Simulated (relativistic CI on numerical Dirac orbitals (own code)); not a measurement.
**Sensitivity of the levels of Ra XVI to α and to the nuclear radius**

Calculated at this level of theory: Dirac-Coulomb-Breit CI, KLI orbitals optimised for each configuration, derivatives by finite differences, unscaled Slater integrals, QED left out (own radial code, finite nucleus).

Configuration list (outside the closed core [Kr] 4d10 4f14): 5s²5p⁶5d⁵, 5s²5p⁶5d⁴5f, 5s²5p⁶5d⁴6s, 5s²5p⁴5d⁷, 5s²5p⁶5d³6s², 5s5p⁶5d⁶, 5p⁶5d⁷. Levels of other configurations are missing.

With x = (α/α₀)² − 1 an excitation energy changes as ω = ω₀ + qx; K = 2q/ω₀ is the relative enhancement. Terms are leading LS components, so labels can repeat. The field-shift factor is F = δν/δ⟨r²⟩ for the transition from the lowest level.

Lowest level 5s²5p⁶5d⁵ ⁴P5/2.

```tsv
Level	ω₀ (cm⁻¹)	q (cm⁻¹)	F (GHz/fm²)
5s²5p⁶5d⁵ ⁶S5/2	37241.5	39050	4.15
5s²5p⁶5d⁵ ⁴G7/2	58241.3	41340	4.62
5s²5p⁶5d⁵ ⁴D3/2	58276.4	42300	4.25
5s²5p⁶5d⁵ ⁴G11/2	63683.4	42310	5.01
5s²5p⁶5d⁵ ⁴G9/2	68716.4	45240	5.17
5s²5p⁶5d⁵ ⁴D5/2	70201.4	50400	5.59
5s²5p⁶5d⁵ ⁴P1/2	71779.6	51490	5.46
5s²5p⁶5d⁵ ²F7/2	80866.8	44450	4.52
5s²5p⁶5d⁵ ²D5/2	93443.1	82860	8.68
5s²5p⁶5d⁵ ²D3/2	97074.1	56690	7.44
5s²5p⁶5d⁵ ⁴D7/2	104894.8	91440	9.06
5s²5p⁶5d⁵ ²I11/2	109762.7	90890	9.73
5s²5p⁶5d⁵ ⁴G9/2	111730.1	89700	9.33
```

At this charge energies of transitions that change n are usually good to better than 1 %, and those within a shell (Δn = 0) to a few per cent. Terms inside the open d or f shell come out 10 to 20 % too wide with unscaled integrals. Levels and lines within the n = 5 or 6 shells can be off by up to 10 % or somewhat more, and those that change n by about 2 %, since core polarisation is missing.

Which transition from the lowest level has the largest |K|?

5s²5p⁶5d⁵ ⁶S5/2 at 37241.5 cm⁻¹, K = 2.1.
